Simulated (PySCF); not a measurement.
[Ni(NCS)6]4- holds Ni(II), d8, at total charge -4. The structure is a PBE0-D3(BJ)/def2-SVP, IEF-PCM water geometry optimised for multiplicity 3; coordination octahedral, point group C1, metal–donor distances 2.06–2.10 Å.

Method (PySCF 2.14, density fitting): CASSCF(8,5) with orbitals averaged over all microstates of the shell, strongly contracted NEVPT2 on the averaged canonical orbitals; basis x2c-TZVPall on the metal, x2c-SVPall elsewhere; spin-free X2C; IEF-PCM water; spin-orbit coupling by state interaction with the mean-field operator over all roots.

CASSCF energies above the lowest CASSCF root:

```tsv
state	CASSCF / cm⁻¹
3A2g-like	0
3T2g-like	7701
3T2g-like	7907
3T2g-like	8033
3T1g-like	13432
3T1g-like	13569
3T1g-like	13670
1Eg-like	18666
1Eg-like	18682
1T2g-like	25424
1T2g-like	25601
1T2g-like	25750
3T1g-like	28888
3T1g-like	29139
3T1g-like	29308
1A1g-like	29775
1T1g-like	32236
1T1g-like	32397
1T1g-like	32715
1Eg-like	37424
1Eg-like	37498
1T2g-like	38074
```

Task: How does dynamic correlation (SC-NEVPT2) move these states?

Result: 
```tsv
state	NEVPT2 / cm⁻¹	shift / cm⁻¹
3A2g-like	0	0
3T2g-like	10041	+2339
3T2g-like	10300	+2393
3T2g-like	10457	+2424
3T1g-like	17033	+3601
3T1g-like	17230	+3661
3T1g-like	17380	+3710
1Eg-like	16615	-2051
1Eg-like	16636	-2046
1T2g-like	25838	+415
1T2g-like	26072	+471
1T2g-like	26256	+506
3T1g-like	29174	+286
3T1g-like	29470	+331
3T1g-like	29648	+341
1A1g-like	28202	-1573
1T1g-like	32190	-45
1T1g-like	32390	-7
1T1g-like	32778	+63
1Eg-like	39432	+2008
1Eg-like	39522	+2023
1T2g-like	40040	+1966
```

NEVPT2 lifts 3T2g-like from 7701 to 10041 cm⁻¹; on the d shell alone it tends to overshoot states that fill the eg-type orbitals. The geometry optimisation stopped short of its thresholds.

The PySCF run behind this (19 atoms in its input) took 2.7 min on one thread of Arm Neoverse V2, with a peak memory of 1.2 GiB. The host was shared with other jobs, which can slow a run.
